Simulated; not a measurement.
Reaction (substitution at a C–Al bond): `C#[C][Al]([OH])[OH]` + `OCF` → `C#COCF` + `[OH][AlH][OH]`

Program: an electronic-structure code. Geometries: PBE0-D4/def2-TZVP. ΔE: electronic, gas phase. CCSD(T)/CBS is the MP2 limit (def2-TZVPP, def2-QZVPP) plus CCSD(T) − MP2 in def2-TZVPP, frozen cores. This one scheme is used for every species. DFT in def2-TZVPP. Each species was taken in one conformer, which may not be the lowest.

`C#[C][Al]([OH])[OH]`:

Cartesian coordinates in Å:
```
C 1.295 -1.698 -1.205
C 0.716 -0.825 -0.602
Al -0.243 0.512 0.337
O -1.912 0.409 0.578
O 0.599 1.838 0.945
H 1.815 -2.464 -1.736
H -2.443 -0.317 0.257
H 0.173 2.545 1.427
```

`OCF`:

Cartesian coordinates in Å:
```
O 0.966 0.339 0.349
C -0.171 -0.077 -0.290
F -1.260 0.684 0.088
H 0.913 0.101 1.279
H -0.431 -1.118 -0.066
H -0.017 0.072 -1.360
```

`C#COCF`:

```xyz
8

C     1.469   -0.716   -1.314
C     0.956   -0.373   -0.287
O     0.414   -0.004    0.830
C    -0.932    0.432    0.695
F    -1.335    0.773    1.930
H     1.943   -1.025   -2.214
H    -0.968    1.306    0.039
H    -1.546   -0.393    0.320
```

`[OH][AlH][OH]`:

Cartesian coordinates in Å:
```
O 0.689 0.286 1.312
Al 0.462 0.061 -0.349
O -1.023 -0.330 -1.059
H 0.023 0.217 1.991
H 1.703 0.224 -1.289
H -1.854 -0.458 -0.606
```

```tsv
level	ΔE (eV)
r2SCANh-D4	1.71
PBE-QIDH	1.74
```

Question: What does CCSD(T)/CBS give? (Estimate.)

Answer: Computed: +1.84 eV. The listed levels differ from it by -0.13, -0.10 eV.

Largest T1 diagnostic among the species: 0.013.

From PBE to PBE0 (25 % exact exchange), in def2-TZVPP and without D4, ΔE moves by +0.05 eV. Leaving LDA and LC-ωPBE aside and taking each functional with its dispersion term where it has one, the values, not all of them listed here, spread over 0.15 eV, from PBE-D4 to B2PLYP. LDA lies −0.16 eV from PBE without D4.

CCSD(T)/CBS has its own doubt, a few kJ/mol and more with outer-core shells, so smaller differences from it don't rank the levels.

Wall times of runs on species here (6 to 8 atoms): PBE-D4/def2-TZVPP single point (4 runs), 0.45 to 2.9 s each on 2 to 4 threads; LC-wPBE/def2-TZVPP single point (3 runs), 0.45 to 3.1 s each on 2 to 4 threads; r2SCANh-D4/def2-TZVPP single point (4 runs), 0.8 to 4.9 s each on 2 to 4 threads; MP2/def2-QZVPP single point (3 runs), 4.3 to 21 s each on 2 threads; CCSD(T)/def2-QZVPP single point, 23 s on 4 threads; PBE0-D4/def2-TZVP vibrational analysis (4 runs), 11 s to 2.2 min each on 2 to 4 threads. They ran on various Arm Neoverse and Intel Xeon processors (where recorded). Some hosts were shared, and the program was a development build.
